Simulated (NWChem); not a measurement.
System: C4H12NSi, doublet; SMILES C[N][Si](C)(C)C

Here is an NWChem input.

```
start job
memory heap 200 mb stack 900 mb global 1100 mb
geometry units angstroms noautosym nocenter noautoz
  C      0.052441    -2.444192     0.001694
  N     -0.703950    -1.249751     0.000605
  Si    -0.061848     0.392293    -0.000017
  C      1.823100     0.471549     0.002590
  C     -0.749974     1.222783     1.539846
  C     -0.746320     1.220338    -1.542905
  H      1.158245    -2.351576     0.007122
  H     -0.232499    -3.063663    -0.873491
  H     -0.241396    -3.068828     0.870137
  H      2.166052     1.518976     0.003013
  H      2.252900    -0.016372    -0.887088
  H      2.250347    -0.016079     0.893610
  H     -0.364558     0.751129     2.457249
  H     -0.472762     2.288989     1.564672
  H     -1.848106     1.150408     1.556841
  H     -0.359765     0.746485    -2.458710
  H     -1.844496     1.148789    -1.561585
  H     -0.468346     2.286288    -1.569525
end
basis spherical
  C library def2-svp
  N library def2-svp
  Si library def2-svp
  H library def2-svp
end
dft
  odft
  mult 2
  xc b3lyp
  iterations 150
end
cosmo
  do_cosmo_smd true
  solvent acetntrl
end
task dft energy
```

NWChem printed, in part:

```
             Northwest Computational Chemistry Package (NWChem) 7.3.0
             --------------------------------------------------------

                             Geometry "geometry" -> ""
                             -------------------------

 Output coordinates in angstroms (scale by  1.889725989 to convert to a.u.)

  No.       Tag          Charge          X              Y              Z
 ---- ---------------- ---------- -------------- -------------- --------------
    1 C                    6.0000     0.05244100    -2.44419200     0.00169400
    2 N                    7.0000    -0.70395000    -1.24975100     0.00060500
    3 Si                  14.0000    -0.06184800     0.39229300    -0.00001700
    4 C                    6.0000     1.82310000     0.47154900     0.00259000
    5 C                    6.0000    -0.74997400     1.22278300     1.53984600
    6 C                    6.0000    -0.74632000     1.22033800    -1.54290500
    7 H                    1.0000     1.15824500    -2.35157600     0.00712200
    8 H                    1.0000    -0.23249900    -3.06366300    -0.87349100
    9 H                    1.0000    -0.24139600    -3.06882800     0.87013700
   10 H                    1.0000     2.16605200     1.51897600     0.00301300
   11 H                    1.0000     2.25290000    -0.01637200    -0.88708800
   12 H                    1.0000     2.25034700    -0.01607900     0.89361000
   13 H                    1.0000    -0.36455800     0.75112900     2.45724900
   14 H                    1.0000    -0.47276200     2.28898900     1.56467200
   15 H                    1.0000    -1.84810600     1.15040800     1.55684100
   16 H                    1.0000    -0.35976500     0.74648500    -2.45871000
   17 H                    1.0000    -1.84449600     1.14878900    -1.56158500
   18 H                    1.0000    -0.46834600     2.28628800    -1.56952500

 Effective nuclear repulsion energy (a.u.)     310.9372091599

                                 NWChem DFT Module
                                 -----------------

 Summary of "ao basis" -> "ao basis" (spherical)
 ------------------------------------------------------------------------------
       Tag                 Description            Shells   Functions and Types
 ---------------- ------------------------------  ------  ---------------------
 C                          def2-svp                 6       14   3s2p1d
 N                          def2-svp                 6       14   3s2p1d
 Si                         def2-svp                 8       18   4s3p1d
 H                          def2-svp                 3        5   2s1p

 in cosmo_initialize ...
 calling solv_data for solv:acetntrl

 solvent parameters
 solvname_short: acetntrl
 solvname_long:  acetonitrile
 dielec:       35.6880
 dielecinf:     1.8069
 nonaqueous SMD model solvent descriptors
 dielec:       35.6880
 sola:          0.0700
 solb:          0.3200
 solc:          0.0000
 solg:         41.2500
 solh:          0.0000
 soln:          1.3442

          ---------------
          -cosmo- solvent
          ---------------
 Cosmo: York-Karplus, doi: 10.1021/jp992097l
 dielectric constant -eps-     =  35.69
 screen = (eps-1)/(eps    )    =   0.97198
 surface charge correction     = lagrangian

   van der Waals surface
 --------------------------

[...]

                                COSMO-SMD solvation results
                                ---------------------------

             internal energy in gas <Psi(g)|H|Psi(g)> =      -503.652746607005
         internal energy in solvent <Psi(s)|H|Psi(s)> =      -503.651938147771
                               delta internal energy  =         0.000808459234 (    0.51 kcal/mol)
   total free energy in solvent <Psi(s)|H+V/2|Psi(s)> =      -503.658655004241
 polarization energy contribution <Psi(s)|V/2|Psi(s)> =        -0.006716856469 (   -4.21 kcal/mol)
    total free energy in solvent including G(SMD-CDS) =      -503.657209888066
                       G(SMD-CDS) energy contribution =         0.001445116175 (    0.91 kcal/mol)
     1 M fixed-concentration free energy of solvation =        -0.004463281061 (   -2.80 kcal/mol)

                    DFT Final Alpha Molecular Orbital Analysis
                    ------------------------------------------

 Vector   27  Occ=1.000000D+00  E=-3.038761D-01
              MO Center=  3.0D-01,  4.9D-01,  1.1D-03, r^2= 4.0D+00
   Bfn.  Coefficient  Atom+Function         Bfn.  Coefficient  Atom+Function
  ----- ------------  ---------------      ----- ------------  ---------------
    50      0.332392   4 C  px               36     -0.224451   3 Si px
    53      0.189684   4 C  px               64      0.142618   5 C  px
    78      0.142258   6 C  px               37      0.141429   3 Si py
    39     -0.141835   3 Si px               66     -0.140055   5 C  pz
    80      0.140329   6 C  pz               49     -0.130101   4 C  s

 Vector   28  Occ=1.000000D+00  E=-2.516074D-01
              MO Center= -5.6D-01, -9.7D-01, -1.4D-03, r^2= 3.3D+00
   Bfn.  Coefficient  Atom+Function         Bfn.  Coefficient  Atom+Function
  ----- ------------  ---------------      ----- ------------  ---------------
    20      0.514829   2 N  pz               23     -0.404484   2 N  pz
    94     -0.188741   8 H  s                99      0.186965   9 H  s
    63      0.170862   5 C  s                77     -0.171310   6 C  s
     6      0.154416   1 C  pz               66     -0.142940   5 C  pz
    80     -0.143317   6 C  pz               95     -0.130339   8 H  s

 Vector   29  Occ=1.000000D+00  E=-2.491728D-01
              MO Center= -3.1D-01, -1.2D+00,  2.3D-03, r^2= 2.5D+00
   Bfn.  Coefficient  Atom+Function         Bfn.  Coefficient  Atom+Function
  ----- ------------  ---------------      ----- ------------  ---------------
    18      0.482104   2 N  px               21     -0.375163   2 N  px
    89      0.207754   7 H  s                50     -0.185372   4 C  px
    90      0.182870   7 H  s                17      0.156933   2 N  s
     4      0.154444   1 C  px               32      0.152988   3 Si s
    19      0.144313   2 N  py               49      0.130949   4 C  s

 Vector   30  Occ=0.000000D+00  E= 4.645455D-02
              MO Center=  5.1D-01,  3.4D-01, -1.0D-03, r^2= 9.7D+00
   Bfn.  Coefficient  Atom+Function         Bfn.  Coefficient  Atom+Function
  ----- ------------  ---------------      ----- ------------  ---------------
    49      1.578188   4 C  s                63      1.211469   5 C  s
    77      1.213078   6 C  s                 3      0.846346   1 C  s
    32     -0.818757   3 Si s               105     -0.618248  10 H  s
   110     -0.590497  11 H  s               115     -0.590350  12 H  s
   120     -0.507756  13 H  s               135     -0.508447  16 H  s

 Vector   31  Occ=0.000000D+00  E= 7.561176D-02
              MO Center= -1.6D-01, -5.4D-01,  1.7D-03, r^2= 1.0D+01
   Bfn.  Coefficient  Atom+Function         Bfn.  Coefficient  Atom+Function
  ----- ------------  ---------------      ----- ------------  ---------------
     3      1.668986   1 C  s                63     -1.276691   5 C  s
    77     -1.273166   6 C  s                90     -0.858050   7 H  s
    49      0.717916   4 C  s                95     -0.699719   8 H  s
   100     -0.699124   9 H  s               130      0.561205  15 H  s
   140      0.560099  17 H  s                40      0.482542   3 Si py

 Vector   32  Occ=0.000000D+00  E= 9.382978D-02
              MO Center= -5.6D-01,  8.6D-01, -2.5D-02, r^2= 8.5D+00
   Bfn.  Coefficient  Atom+Function         Bfn.  Coefficient  Atom+Function
  ----- ------------  ---------------      ----- ------------  ---------------
    77     -1.956486   6 C  s                63      1.939882   5 C  s
    41     -0.880936   3 Si pz              140      0.801118  17 H  s
   135      0.788391  16 H  s               125     -0.759805  14 H  s
   130     -0.738733  15 H  s               120     -0.697114  13 H  s
   145      0.576725  18 H  s                95      0.286173   8 H  s

                     DFT Final Beta Molecular Orbital Analysis
                     -----------------------------------------

 Vector   26  Occ=1.000000D+00  E=-3.055291D-01
              MO Center= -4.5D-01,  8.6D-01, -2.6D-03, r^2= 3.6D+00
   Bfn.  Coefficient  Atom+Function         Bfn.  Coefficient  Atom+Function
  ----- ------------  ---------------      ----- ------------  ---------------
    66     -0.298036   5 C  pz               80     -0.298796   6 C  pz
    38      0.273467   3 Si pz               41      0.171617   3 Si pz
    69     -0.162647   5 C  pz               83     -0.163126   6 C  pz
    35     -0.152614   3 Si pz              119     -0.132539  13 H  s
   134      0.132491  16 H  s                63      0.114160   5 C  s

[...]
```

Level: B3LYP/def2-SVP, spin-unrestricted, SMD on the gas-phase geometry. Coordinates come from a PBE0/def2-SVP, spin-unrestricted optimisation. Not confirmed as a minimum by frequencies. No stability test was run on the SCF state. B3LYP is NWChem's, with the RPA form of VWN correlation. Solvent: acetonitrile.
